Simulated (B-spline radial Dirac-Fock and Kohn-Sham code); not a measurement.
## Lr⁴⁴⁺: scattering cross sections and density moments

System: Lr⁴⁴⁺, configuration [Kr] 4d10 4f13.

Calculated with a B-spline atomic structure program, using relativistic Hartree-Fock (Dirac-Fock) wave functions, averaged over the configuration.

- Sum of ⟨r⟩: 11.29 bohr
- Sum of ⟨r²⟩: 3.125 bohr²
- Sum of ⟨1/r⟩: 912.31 per bohr
- Langevin diamagnetic susceptibility: -2.47 × 10⁻⁶ cm³/mol
- Lamb shielding (α²/3)Σ⟨1/r⟩: 16190 ppm

Coherent scattering is the Thomson cross section weighted by f₀², without anomalous dispersion; incoherent scattering is Klein-Nishina weighted by S. The Lamb formula is the non-relativistic shielding expression. Electron correlation is left out. A dash stands where the photon energy is too low for the impulse approximation behind that column.

```
hν (keV)  coherent (b)  incoherent (b)  incoherent per electron (b)
       1          2310               –                            –
       2          2292               –                            –
      10          1835               –                            –
      20          1113           7.500                        0.127
      30         694.7           11.27                        0.191
      50         354.6           16.22                        0.275
     100         121.7           20.39                        0.346
     200         37.88           20.32                        0.344
```
